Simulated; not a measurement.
Reactions of `C[SiH]1N[CH]1[GaH2]`.

Program: an electronic-structure code. Geometries: PBE0-D4/def2-TZVP. ΔE: electronic, gas phase. CBS: MP2 limit from def2 TZ/QZ plus the TZ coupled-cluster correction, frozen cores. This one scheme is used for every species. DFT in def2-TZVPP. B3LYP here is the variant with VWN-RPA as its local correlation; programs differ in this. For As, Ga outer-core shells are correlated without core-valence functions, which leaves a few kJ/mol of doubt a bond. Scalar relativity is left out up to krypton. Each species was taken in one conformer, which may not be the lowest.

```tsv
reaction	PBE-D4 (kJ/mol)	CCSD/CBS(def2) (kJ/mol)	B3LYP-D4 (kJ/mol)
`C[Si@H]1N[C@@H]1[GaH2]` + `[AsH3]` → `[GaH2][AsH2]` + `C[SiH]1CN1`	-61	-60	-62
`C[Si@H]1N[C@@H]1[GaH2]` + `CNC` → `C[N](C)[GaH2]` + `C[SiH]1CN1`	-53	-54	-57
`C[Si@H]1N[C@@H]1[GaH2]` + `CC=O` → `C[C](=O)[GaH2]` + `C[SiH]1CN1`	15	25	18
`C[Si@H]1N[C@@H]1[GaH2]` + `OCC(F)(F)F` → `FC(F)(F)C[O][GaH2]` + `C[SiH]1CN1`	-66	-70	-76
`C[Si@H]1N[C@@H]1[GaH2]` + `BO` → `B[O][GaH2]` + `C[SiH]1CN1`	-51	-57	-63
`C[Si@H]1N[C@@H]1[GaH2]` + `CCN` → `CC[NH][GaH2]` + `C[SiH]1CN1`	-52	-56	-58
```

Q: Give the CCSD(T)/CBS values in the same order. (An estimate is asked.)

A: the program gave: -57, -54, 24, -68, -53, -55 kJ/mol.

Largest T1 diagnostic: 0.017, for `C[C](=O)[GaH2]`.

Wall-clock times of runs on species here: PBE0-D4/def2-TZVP vibrational analysis (13 runs), 4.7 s to 5.7 min each. They ran on 2 to 4 threads of various AMD EPYC, Arm Neoverse and Intel Xeon processors (where recorded). Some shared hosts; development build.
